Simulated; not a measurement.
Correlation energies from several functionals, in hartree. Species: Yb [Xe] 4f14 6s2; Ba5+ [Kr] 4d10 5s2 5p3; Rg [Rn] 5f14 6d10 7s1; He+ 1s1; Mc [Rn] 5f14 6d10 7s2 7p3. Method: non-relativistic Kohn-Sham, PBE, spin-polarised, spherical densities, point nucleus; computed with a radial shooting solver on a logarithmic mesh with Libxc functionals. Every spin shell is full or empty, so the densities are truly spherical. Functionals are evaluated on that one density, not self-consistently.

functional       Yb     Ba5+       Rg         He+       Mc
PW92        -7.1096  -5.1056  -12.087   -0.029360  -12.518
PZ          -7.1132  -5.1027  -12.103   -0.029483  -12.535
Wigner      -3.7651  -2.6909  -6.0209           0  -6.1785
Chachiyo    -7.0276  -5.0412  -11.967   -0.029135  -12.395
PBE         -4.1272  -2.8294  -7.3495  -0.0060735  -7.6186
PBEsol      -4.6353  -3.2015  -8.1628  -0.0083435  -8.4608
PW91        -4.4351  -3.0669  -7.8488  -0.0072057  -8.1368
AM05        -6.6764  -4.7685  -11.469   -0.025644  -11.885
OP (B88)    -3.6472  -2.5840  -6.1180           0  -6.3060
TPSS        -4.1278  -2.8299  -7.3429           0  -7.6107
revTPSS     -4.1678  -2.8596  -7.3933           0  -7.6634
SCAN        -4.1972  -2.8279  -7.4014           0  -7.6690
r2SCAN      -4.2156  -2.8458  -7.4001           0  -7.6711
B95         -5.1153  -3.5115  -9.1889           0  -9.5406
Tao-Mo      -4.0284  -2.7391  -7.2214           0  -7.4853

Timing: 5 timed runs behind this needed 0.1 to 0.54 s of wall time each (median 0.45 s), on one thread (processor not recorded).
